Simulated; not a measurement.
Wavefunction ladder for `O[SiH2]C=S`

```xyz
8

O    -1.710   -0.076   -0.211
Si   -0.369    0.434    0.572
C     1.124   -0.288   -0.325
S     0.913   -1.224   -1.622
H    -1.498   -0.639   -0.969
H    -0.345   -0.039    1.980
H    -0.257    1.915    0.557
H     2.142   -0.083    0.018
```

The species carries charge 0 and has multiplicity 1. All single points use the PBE0-D4/def2-TZVP geometry. It is one conformer, not always the lowest. Frozen core, restricted reference. CBS rows extrapolate triple and quadruple zeta; past MP2 they add the triple-zeta difference.

```csv
basis,HF (Eh),MP2 corr.
def2-SVP,-801.22586,-0.54281
def2-TZVPP,-801.61611,-0.69190
def2-QZVPP,-801.64205,-0.74650
```

Estimate the CCSD correlation energy and the (T) correction in each basis where they were run (hartree).


| basis | CCSD corr. | (T) |
| --- | --- | --- |
| def2-SVP | -0.58415 | -0.01863 |
| def2-TZVPP | -0.72931 | -0.03274 |
| CBS(def2) | -0.82434 | as TZ |

Wall-clock times of runs on this molecule (8 atoms): PBE0-D4/def2-SVP single point, 1.4 s; PBE0-D4/def2-QZVPP single point, 10 s; MP2/def2-QZVPP single point, 30 s; PBE0-D4/def2-TZVP vibrational analysis, 2.2 min. They ran on 2 threads of Arm Neoverse V1. The hosts were shared, and the program was a development build.
